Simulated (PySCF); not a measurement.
## A survey of 17O NMR shifts

Level of theory: coordinates at the GFN2-xTB level, PBE0/pcSseg-1 with gauge-including orbitals, in PySCF (in vacuum, one computed conformer, rapidly exchanging positions averaged, non-relativistic).

Shieldings were converted by a linear fit to measured shifts: 17O (scatter 10.7 ppm rms, 12.2 ppm with the 3 outliers that the fit left out vs liquid water, solution or neat liquid). A few per cent of atoms miss by over 2 rms, more outside the fitted compound classes.

Q: Give the 17O shifts of `CC(=O)O[SiH3]`, `O=P1(OC2CC2)OCCCO1`, `C[C@@H](C1CCC1)[S@@](C)=O`.

A: 
```csv
compound,environment,δ (ppm)
[CH3:1][C:2](=[O:3])[O:4][SiH3:5],O3: carbonyl oxygen,387.8
[CH3:1][C:2](=[O:3])[O:4][SiH3:5],"O4: oxygen bonded to C, Si",129.4
[O:1]=[P:2]1([O:3][CH:4]2[CH2:5][CH2:6]2)[O:7][CH2:8][CH2:9][CH2:10][O:11]1,O1: P=O oxygen,88.1
[O:1]=[P:2]1([O:3][CH:4]2[CH2:5][CH2:6]2)[O:7][CH2:8][CH2:9][CH2:10][O:11]1,"O7/11: oxygen bonded to C, P, in a 6-membered ring (×2)",54.7
[O:1]=[P:2]1([O:3][CH:4]2[CH2:5][CH2:6]2)[O:7][CH2:8][CH2:9][CH2:10][O:11]1,"O3: oxygen bonded to C, P",52.2
C[C@@H](C1CCC1)[S@@](C)=O,S=O oxygen,-6.1
```

Q: Match the shifts 225.8, 2.9, -32.4 ppm to `C=CC[C@@H](CC)[S@@](C)=O`, `CCCC[Si@H](P)OC`, `CC(=S)OCC(C)(C)C`.

A: 225.8: CC(=S)OCC(C)(C)C (ether oxygen); 2.9: C=CC[C@@H](CC)[S@@](C)=O (S=O oxygen); -32.4: CCCC[Si@H](P)OC (oxygen bonded to C, Si).

Run times: 6 timed runs behind this (PBE0/pcSseg-1 NMR shielding; inputs of 11 to 23 atoms) needed 10 s to 2.7 min of wall time each (median 66 s), on one thread of Arm Neoverse V1 or Intel Xeon at 2.5 GHz (where recorded). Some hosts were shared with other jobs, which can slow a run.
